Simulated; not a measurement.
Species: At1.25+. Configuration: [Xe] 4f14 5d10 6p(up 2, down 2) 6s(up 1, down 0.75) (fractional occupations, a model configuration).

Method: scalar-relativistic Kohn-Sham, PBE, spin-polarised, spherical densities, finite nucleus; Fermi nuclear charge, rms radius 5.5391 fm; computed with a radial shooting solver on a logarithmic mesh with Libxc functionals.

Energy parts (eV):
part                       energy
total                  -622032.83
kinetic                 710124.34
electron-nucleus      -1557213.21
Hartree                 236230.43
exchange-correlation    -11174.40

Orbitals (lengths in bohr, moments of r in powers of bohr; r(90%) holds 90 % of the orbital's charge):
orbital  occ.  eigenvalue (eV)  r(90%)
1s up       1        -95869.14  0.0281
1s down     1        -95869.13  0.0281
2s up       1        -17391.68   0.100
2s down     1        -17391.67   0.100
2p up       3        -14799.91  0.0961
2p down     3        -14799.91  0.0961
3s up       1        -4252.571   0.243
3s down     1        -4252.565   0.243
3p up       3        -3516.843   0.252
3p down     3        -3516.837   0.252
3d up       5        -2799.045   0.237
3d down     5        -2799.039   0.237
4s up       1        -1010.673   0.520
4s down     1        -1010.663   0.520
4p up       3        -769.6053   0.562
4p down     3        -769.5944   0.562
4d up       5        -500.6653   0.603
4d down     5        -500.6528   0.603
4f up       7        -206.4575   0.657
4f down     7        -206.4440   0.657
5s up       1        -198.2420    1.12
5s down     1        -198.2191    1.12
5p up       3        -128.7303    1.28
5p down     3        -128.7001    1.28
5d up       5         -51.4595    1.66
5d down     5         -51.3853    1.66
6s up       1         -30.4640    2.74
6s down  0.75         -30.2681    2.75
6p up       2         -16.8182    3.55
6p down     2         -16.6639    3.56

The highest occupied level is 6p down at -16.664 eV. The density falls to 0.001 e/bohr^3 at r = 4.26 bohr. Spin moment in Bohr magnetons: 0.25. The electron density at the nucleus is 3.807e+06 e/bohr^3 (large components only).

Time and hardware: the calculation behind this took 0.38 s on one thread (processor not recorded).
